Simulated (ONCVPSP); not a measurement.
**Building the ONCV potential for Al (PBE, non-relativistic).**

ONCVPSP 4.0.1 was run on this input:

```
# ATOM AND REFERENCE CONFIGURATION
# atsym  z   nc   nv     iexc    psfile
  Al 13.00    3    1        4      upf
#
#   n    l    f
    1    0    2.00
    2    0    2.00
    2    1    6.00
    3    0    1.50
#
# PSEUDOPOTENTIAL AND OPTIMIZATION
# lmax
    2
#
#   l,   rc,      ep,       ncon, nbas, qcut
    0    1.45    0.00    4    7    5.70
    1    1.35    0.11    4    8    5.40
    2    1.55    0.42    4    8    5.90
#
# LOCAL POTENTIAL
# lloc, lpopt,  rc(5),   dvloc0
    4    5    0.90    1.00
#
# VANDERBILT-KLEINMAN-BYLANDER PROJECTORs
# l, nproj, debl
    0    1    0.80
    1    2    2.70
    2    1    2.50
#
# MODEL CORE CHARGE
# icmod, fcfact, rcfact
    3    3.75    1.05
#
# LOG DERIVATIVE ANALYSIS
# epsh1, epsh2, depsh
   -2.00    5.00    0.02
#
# OUTPUT GRID
# rlmax, drl
    6.00    0.01
#
# TEST CONFIGURATIONS
# ncnf
    4
# nvcnf
#   n    l    f
    2
    3    0    2.00
    3    1    1.00
#
    1
    3    0    2.00
#
    1
    3    0    1.00
#
    2
    3    0    1.00
    3    1    2.00
#
```

Command:

```bash
oncvpspnr.x < Al.dat > Al.out
```

Resulting log (shortened: citation, most of the input echo, consistency checks and plot data are left out):

```
ONCVPSP  (Optimized Norm-Conservinng Vanderbilt PSeudopotential)
scalar-relativistic version 4.0.1

#   n    l    f        energy (Ha)
    1    0    2.00    -5.5941712E+01
    2    0    2.00    -4.4821079E+00
    2    1    6.00    -3.0849249E+00
    3    0    1.50    -7.0432156E-01

Reference configufation results
  iterations    26
  all-electron total energy (Ha)   -2.41701075D+02

Begin loop to  construct optimized pseudo wave functions
and semi-local pseudopoentials for all angular momenta

Calculating optimized projector #   1

 for l=   0

    Fraction of norm inside rc  0.139214
    Optimizing pswf for qcut=   5.70 a_B^-1,  ecut=  16.26 Ha

optimize: ERROR ps0norm > uunorm, code will stop
```

oncvpspnr.x prints “scalar-relativistic version” in its banner although the run is non-relativistic.

The run stopped because the continuity conditions at rc already need more norm inside rc than the all-electron wave has, so norm conservation cannot be met.

The run took about 0.27 s on one core of a shared server CPU.
